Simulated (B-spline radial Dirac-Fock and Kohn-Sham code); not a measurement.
# How the binding energies of Ti⁴⁺ add up

System: the Ti⁴⁺ ion, configuration [Ne] 3s2 3p6, inside a Watson sphere of charge -4 and radius 1.8 Å (a model of the Madelung potential; inside it an electron's potential energy is raised by 32.0 eV); nuclear rms radius 3.5921 fm (A = 48).

The run's input, task.json:

```json
{"items": [{
  "Z": 22,
  "q": 4,
  "cfg": [[1, 0, 2], [2, 0, 2], [2, 1, 6], [3, 0, 2], [3, 1, 6]],
  "A": 48,
  "rrms": 3.5921,
  "watson": [-4, 1.8],
  "do": ["binding"]
}]}
```

Run with: `python xray_run.py task.json out`

Model: Dirac-Fock energy differences between relaxed states, corrected for Breit and QED terms. Program: a radial finite-basis atomic code. Electron correlation is not included. Energies are counted from the vacuum level.

All terms are in eV, carry their sign (relaxation lowers the binding energy) and add up to the binding energy; ⟨r⟩ is the mean radius of the orbital in the initial state.

| subshell | −ε (Koopmans) | relaxation | Gaunt | retardation | self-energy | vacuum polarisation | binding energy | ⟨r⟩ (bohr) |
| --- | --- | --- | --- | --- | --- | --- | --- | --- |
| 1s | 5042.3 | -31.16 | -4.81 | 0.27 | -2.19 | 0.17 | 5004.5 | 0.070 |
| 2s | 613.4 | -8.94 | -0.26 | 0.00 | -0.20 | 0.01 | 604.0 | 0.322 |
| 2p1/2 | 512.8 | -10.29 | -0.50 | 0.05 | 0.03 | 0.00 | 502.1 | 0.287 |
| 2p3/2 | 506.9 | -10.17 | -0.33 | 0.05 | 0.02 | 0.00 | 496.5 | 0.289 |
| 3s | 98.70 | -1.13 | -0.03 | 0.00 | -0.03 | 0.00 | 97.51 | 0.975 |
| 3p1/2 | 67.94 | -1.11 | -0.05 | 0.01 | 0.01 | 0.00 | 66.78 | 1.027 |
| 3p3/2 | 67.17 | -1.09 | -0.03 | 0.01 | 0.00 | 0.00 | 66.05 | 1.034 |

For the deepest level, K (1s), the Breit terms make up -0.091 % of the binding energy, QED -0.040 % and orbital relaxation -0.623 %.

Spin-orbit splittings: 2p 5.61 eV, 3p 0.73 eV.

Values without a named source are computed, but for edge energies of neutral atoms, which are taken from tables.
